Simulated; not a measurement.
Reactions of `BB(N)O`.

Isolated molecules relaxed with PBE0-D4/def2-TZVP; ΔE leaves out vibrations. CBS: MP2 limit from def2 TZ/QZ plus the TZ coupled-cluster correction, frozen cores. This one scheme is used for every species. DFT in def2-TZVPP. Elements past krypton have def2 core potentials. For Br, Ge, Hf outer-core shells are correlated without core-valence functions, which leaves a few kJ/mol of doubt a bond. Scalar relativity is left out up to krypton. One conformer a species, not always the lowest.

```tsv
reaction	ωB97M-V (kcal/mol)	B2PLYP (kcal/mol)	MP2/CBS(def2) (kcal/mol)	CCSD(T)/CBS(def2) (kcal/mol)
`BB(N)O` + `[CH3][GeH]([F])[Cl]` → `BB(C)O` + `[NH2][GeH]([F])[Cl]`	20.1	20.3	20.6	20.4
`BB(N)O` + `[OH][Hf]([OH])([OH])[Br]` → `BB(O)Br` + `[NH2][Hf]([OH])([OH])[OH]`	29.9	29.7	28.8	28.9
`BB(N)O` + `NC(F)S` → `BNC(F)S` + `NBO`	-42.5	-42.4	-43.3	-41.7
`BB(N)O` + NH₃ → `NB(N)O` + BH₃	-24.5	-24.3	-25.1	-23.6
`BB(N)O` + `N[SiH2]F` → `BN[SiH2]F` + `NBO`	-40.9	-41.1	-41.4	-40.0
`BB(N)O` + `N=CF` → `BN=CF` + `NBO`	-36.5	-37.6	-36.7	-34.8
`BB(N)O` + `NC1=C[SiH2]O1` → `NB(N)O` + `BC1=C[SiH2]O1`	-30.9	-31.8	-33.3	-32.7
`BB(N)O` + `O[SiH3]` → `NB(O)O[SiH3]` + BH₃	-34.7	-34.6	-35.1	-34.1
`BB(N)O` + `CC=N` → `BN=CC` + `NBO`	-38.7	-39.7	-38.8	-37.0
`BB(N)O` + `C#N` → `N#CB(N)O` + BH₃	-20.9	-21.2	-21.4	-19.7
```

Largest T1 diagnostic: 0.015, for `[NH2][Hf]([OH])([OH])[OH]`.

Wall times of runs on species here (3 to 11 atoms): PBE0-D4/def2-TZVPP single point (25 runs), 0.3 to 7 s each; PBE0-D4/def2-TZVP vibrational analysis (24 runs), 3.5 s to 4.4 min each. They ran on 2 to 4 threads of various AMD EPYC, Arm Neoverse and Intel Xeon processors (where recorded). Some hosts were shared with other jobs. The program was a development build.
